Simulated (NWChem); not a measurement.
System: Al$_{2}$H$_{2}$F$_{4}$; SMILES of its parts [F][AlH][F].[F][AlH][F]

```xyz
8

Al     0.0000     1.2783     0.0000
Al     0.0000    -1.2783     0.0000
H      0.0000     0.0000     1.1739
F      1.4439     2.0686     0.0000
F     -1.4439     2.0686     0.0000
H      0.0000     0.0000    -1.1739
F      1.4439    -2.0686     0.0000
F     -1.4439    -2.0686     0.0000
```
Atoms are numbered in this order, from 1.

Computed with NWChem. Pople sets run with spherical d functions. The geometry was optimised at B3LYP/6-31G* (spherical d). GIAO values for the isolated, static molecule; σ is the absolute isotropic shielding, δ = σ(reference) − σ with the isolated reference molecule computed at the same levels (19F: trichlorofluoromethane, 1H: tetramethylsilane).

**Question.** Estimate the computed values for B3LYP/6-31G*. Quantities: σ Al1 (ppm); δ H3 (ppm); δ F4 (ppm).

**Answer.** 
```json
{
 "σ Al1 (ppm)": "554.9",
 "δ H3 (ppm)": "4.88",
 "δ F4 (ppm)": "-197.5"
}
```
